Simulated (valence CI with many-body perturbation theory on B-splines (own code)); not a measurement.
**E1 transitions of Bk⁹²⁺**

Computed by configuration interaction combined with many-body perturbation theory (CI+MBPT): three valence electrons over a frozen Dirac-Fock core [He], radial functions for each j: 11 s, 11 p, 9 d, 7 f, 5 g, 2 h, 1 i, with the one-electron correlation potential Σ1 (screened to all orders), the two-electron term Σ2, the three-electron term Σ3, Breit, model QED; selected single and double excitations, second order for the rest (own B-spline code, finite nucleus).

No measured spectrum was set against this ion. As an estimate, large intervals hold to a few tenths of a per cent, small ones and those within an open d or f shell to about a per cent.

Lines 151 to 200 of 238 in falling wavelength, among levels below 28916 eV, chosen from the strongest by gf and those to the six lowest levels. Wavelengths and rates use the calculated energies. Electric multipoles are in the length gauge, E1 and E2 with the static RPA response of the core. Weak lines are less certain than strong ones. Lines between different terms over intervals too small for the method are left out, as are lines whose strength nearly cancels. The highest levels of a list are the least certain.

Levels are named by their leading jj configuration (3d3/2^4 stands for four electrons in 3d with j = 3/2), which in mixed levels can hold well under half, so a name can repeat and another be missing. Letters in brackets count levels of one name in rising energy.

```csv
λ vac (Å),Upper,Lower,A (s⁻¹),log gf,Branch %
0.7026,(2s 2p3/2 3d5/2) J=7/2 [b],(2s 2p3/2^2) J=5/2,1.25e+15,-0.13,89.7
0.6024,(2s 2p1/2 3s) J=3/2,(2s 2p1/2^2) J=1/2,1.97e+14,-1.37,16.3
0.6002,(2s 2p3/2 3s) J=5/2,(2s 2p1/2 2p3/2) J=5/2,1.46e+14,-1.32,18.4
0.5993,(2s 2p3/2 3s) J=1/2,(2s 2p1/2 2p3/2) J=3/2 [b],2.47e+14,-1.58,14.5
0.5990,(2s^2 3s) J=1/2,(2s^2 2p1/2) J=1/2,2.17e+14,-1.63,17.8
0.5989,(2s 2p3/2 3s) J=5/2,(2s 2p1/2 2p3/2) J=3/2 [a],1.34e+14,-1.36,16.8
0.5989,(2s 2p3/2 3s) J=3/2 [a],(2s 2p1/2 2p3/2) J=5/2,1.57e+14,-1.47,11.1
0.5989,(2s 2p3/2 3s) J=3/2 [b],(2s 2p1/2 2p3/2) J=3/2 [b],1.05e+14,-1.65,11.6
0.5876,(2p1/2 2p3/2 3p1/2) J=1/2,(2s 2p1/2 2p3/2) J=3/2 [b],2.72e+14,-1.55,9.4
0.5872,(2s 2p1/2 3p1/2) J=1/2 [a],(2s^2 2p1/2) J=1/2,7.10e+14,-1.13,97.5
0.5872,(2p1/2 2p3/2 3p1/2) J=5/2,(2s 2p1/2 2p3/2) J=3/2 [b],1.27e+15,-0.41,44.0
0.5863,(2s 2p1/2 3p1/2) J=3/2,(2s^2 2p1/2) J=1/2,1.80e+15,-0.43,99.1
0.5857,(2s 2p3/2 3p1/2) J=5/2,(2s^2 2p3/2) J=3/2,1.71e+15,-0.28,98.6
0.5856,(2s 2p3/2 3p1/2) J=3/2 [a],(2s^2 2p3/2) J=3/2,6.66e+14,-0.86,97.9
0.5855,(2p1/2^2 3p1/2) J=1/2,(2s 2p1/2^2) J=1/2,2.79e+15,-0.54,99.3
0.5848,(2p1/2 2p3/2 3p1/2) J=3/2 [b],(2s 2p1/2 2p3/2) J=3/2 [b],6.49e+14,-0.88,23.1
0.5843,(2p1/2 2p3/2 3p1/2) J=3/2 [a],(2s 2p1/2 2p3/2) J=5/2,6.40e+14,-0.88,22.1
0.5841,(2s 2p1/2 3p1/2) J=1/2 [b],(2s^2 2p1/2) J=1/2,1.04e+15,-0.97,97.7
0.5840,(2p1/2 2p3/2 3p1/2) J=5/2,(2s 2p1/2 2p3/2) J=5/2,1.25e+15,-0.42,43.3
0.5832,(2p1/2 2p3/2 3p1/2) J=1/2,(2s 2p1/2 2p3/2) J=3/2 [a],2.14e+15,-0.66,74.2
0.5831,(2p1/2 2p3/2 3p1/2) J=3/2 [a],(2s 2p1/2 2p3/2) J=3/2 [a],1.25e+15,-0.59,43.2
0.5828,(2p1/2 2p3/2 3p1/2) J=5/2,(2s 2p1/2 2p3/2) J=3/2 [a],1.91e+14,-1.23,6.6
0.5821,(2s 2p3/2 3p1/2) J=1/2,(2s^2 2p3/2) J=3/2,1.71e+15,-0.76,87.3
0.5821,(2s 2p3/2 3p1/2) J=3/2 [b],(2s^2 2p3/2) J=3/2,1.05e+15,-0.67,81.3
0.5817,(2p1/2 2p3/2 3p1/2) J=3/2 [b],(2s 2p1/2 2p3/2) J=5/2,1.47e+15,-0.52,52.4
0.5805,(2p1/2 2p3/2 3p1/2) J=3/2 [b],(2s 2p1/2 2p3/2) J=3/2 [a],1.64e+14,-1.48,5.8
0.5554,(2s 2p1/2 3d3/2) J=3/2 [a],(2s 2p1/2^2) J=1/2,7.99e+14,-0.83,48.9
0.5549,(2p1/2 2p3/2 3d3/2) J=5/2 [b],(2p1/2^2 2p3/2) J=3/2,6.33e+15,0.24,92.2
0.5548,(2p1/2 2p3/2 3d3/2) J=3/2 [b],(2p1/2^2 2p3/2) J=3/2,5.63e+15,0.02,80.8
0.5543,(2p1/2 2p3/2 3d3/2) J=1/2 [b],(2p1/2^2 2p3/2) J=3/2,6.09e+15,-0.25,87.6
0.5540,(2s 2p1/2 3d3/2) J=3/2 [b],(2s 2p1/2^2) J=1/2,6.01e+15,0.04,87.3
0.5539,(2s 2p1/2 3d3/2) J=1/2,(2s 2p1/2^2) J=1/2,6.54e+15,-0.22,89.1
0.5535,(2s 2p1/2 4s) J=3/2,(2s 2p1/2 2p3/2) J=5/2,3.12e+14,-1.24,36.1
0.5534,(2s 2p1/2 4s) J=1/2 [a],(2s 2p1/2 2p3/2) J=3/2 [a],3.76e+14,-1.46,45.5
0.5528,(2s^2 4s) J=1/2,(2s^2 2p3/2) J=3/2,3.37e+14,-1.51,43.1
0.5522,(2s 2p3/2 3d3/2) J=5/2 [a],(2s 2p1/2 2p3/2) J=5/2,2.69e+15,-0.13,47.5
0.5520,(2s 2p3/2 3d3/2) J=7/2,(2s 2p1/2 2p3/2) J=5/2,5.05e+15,0.27,95.2
0.5520,(2s 2p3/2 3d3/2) J=3/2 [a],(2s 2p1/2 2p3/2) J=5/2,9.50e+14,-0.76,15.5
0.5518,(2s 2p3/2 3d3/2) J=3/2 [b],(2s 2p1/2 2p3/2) J=1/2,2.82e+15,-0.29,45.7
0.5517,(2s 2p3/2 3d3/2) J=3/2 [b],(2s 2p1/2 2p3/2) J=3/2 [b],2.36e+15,-0.37,38.2
0.5517,(2s 2p3/2 3d3/2) J=5/2 [b],(2s 2p1/2 2p3/2) J=3/2 [b],4.90e+15,0.13,89.7
0.5514,(2s^2 3d3/2) J=3/2,(2s^2 2p1/2) J=1/2,5.17e+15,-0.03,85.9
0.5513,(2s 2p3/2 3d3/2) J=1/2 [b],(2s 2p1/2 2p3/2) J=1/2,4.59e+15,-0.38,72.7
0.5513,(2s 2p3/2 3d3/2) J=1/2 [b],(2s 2p1/2 2p3/2) J=3/2 [b],5.86e+14,-1.27,9.3
0.5512,(2s 2p3/2 3d3/2) J=5/2 [a],(2s 2p1/2 2p3/2) J=3/2 [a],2.35e+15,-0.19,41.5
0.5509,(2s 2p3/2 3d3/2) J=3/2 [a],(2s 2p1/2 2p3/2) J=3/2 [a],4.00e+15,-0.14,65.4
0.5507,(2s 2p3/2 3d3/2) J=1/2 [a],(2s 2p1/2 2p3/2) J=3/2 [a],4.86e+15,-0.35,89.1
0.5466,(2p1/2 2p3/2 3p3/2) J=1/2 [a],(2s 2p1/2 2p3/2) J=3/2 [b],1.98e+14,-1.75,15.5
0.5465,(2p1/2 2p3/2 3p3/2) J=3/2 [a],(2s 2p1/2 2p3/2) J=3/2 [b],4.89e+14,-1.06,37.3
0.5460,(2s 2p1/2 3p3/2) J=3/2 [a],(2s^2 2p1/2) J=1/2,3.93e+14,-1.15,90.9
```

The calculation behind this took 1.9 min of wall time on one thread of Arm Neoverse V2. The host was shared, so the time is rough.
